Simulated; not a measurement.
Species: Np. Configuration: [Rn] 5f4.5 6d1 7s0.5 7p1 (fractional occupations, a model configuration). All-electron calculation, Dirac Kohn-Sham, PBEsol, spin-unpolarised, spherical densities, finite nucleus; open shells fill j = l - 1/2 first; Fermi nuclear charge, rms radius 5.7436 fm. Program: a radial shooting solver on a logarithmic mesh with Libxc functionals.

Unscreened Slater integrals over Kohn-Sham orbitals (cm^-1). Large and small components are both included. Empty in this configuration: 5f7/2.

| integral | value |
|---|---|
| F0(7p1/2,7p1/2) | 36639 |
| F0(7p1/2,6d3/2) | 43314 |
| G1(7p1/2,6d3/2) | 15570 |
| F0(7p1/2,5f5/2) | 47258 |
| G2(7p1/2,5f5/2) | 2255.3 |
| F0(7p1/2,7s1/2) | 41125 |
| G1(7p1/2,7s1/2) | 25307 |
| F0(7p1/2,5f7/2) | 47125 |
| G4(7p1/2,5f7/2) | 2111.7 |
| F0(6d3/2,6d3/2) | 61646 |
| F2(6d3/2,6d3/2) | 30880 |
| F0(6d3/2,5f5/2) | 78258 |
| F2(6d3/2,5f5/2) | 25119 |
| G1(6d3/2,5f5/2) | 17611 |
| G3(6d3/2,5f5/2) | 12102 |
| F0(6d3/2,7s1/2) | 53084 |
| G2(6d3/2,7s1/2) | 20958 |
| F0(6d3/2,5f7/2) | 77693 |
| F2(6d3/2,5f7/2) | 25684 |
| G3(6d3/2,5f7/2) | 12905 |
| G5(6d3/2,5f7/2) | 9354.4 |
| F0(5f5/2,5f5/2) | 140000 |
| F2(5f5/2,5f5/2) | 67385 |
| F4(5f5/2,5f5/2) | 43286 |
| F0(5f5/2,7s1/2) | 61241 |
| G3(5f5/2,7s1/2) | 4322.2 |
| F0(5f5/2,5f7/2) | 137240 |
| F2(5f5/2,5f7/2) | 65797 |
| F4(5f5/2,5f7/2) | 42197 |
| G2(5f5/2,5f7/2) | 65721 |
| G4(5f5/2,5f7/2) | 42160 |
| G6(5f5/2,5f7/2) | 30687 |
| F0(7s1/2,7s1/2) | 48480 |
| F0(7s1/2,5f7/2) | 60966 |
| G3(7s1/2,5f7/2) | 4762.9 |
| F0(5f7/2,5f7/2) | 134610 |
| F2(5f7/2,5f7/2) | 64337 |
| F4(5f7/2,5f7/2) | 41207 |
| F6(5f7/2,5f7/2) | 29973 |

The run behind this took 0.3 s of wall time on one thread (processor not recorded).
